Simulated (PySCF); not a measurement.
Finite-field polarisability of Sr+ (strontium, charge +1)

[Kr] 5s1, 2S determinant. Computed with PySCF 2.14 in def2-TZVPPD with the def2 core potential (28 electrons) (6s4p3d1f, 40 functions), with scalar relativity through the core potential. Frozen: nothing. Energy changes in a uniform field (μhartree):

```
axis  F (au)        HF       MP2      CCSD   CCSD(T)
   x  0.0013  -101.255   -73.121   -81.202   -79.626
   x  0.0026  -405.248  -292.769  -325.016  -318.709
```

Derive α along x at CCSD(T) from the two fields.

With ΔE = −αF²/2 − γF⁴/24, α = −(16 ΔE(F) − ΔE(2F))/(6F²) = 94.21 bohr³.

And the mean polarisability at each level?

HF 119.8, MP2 86.51, CCSD 96.08, CCSD(T) 94.21 bohr³.
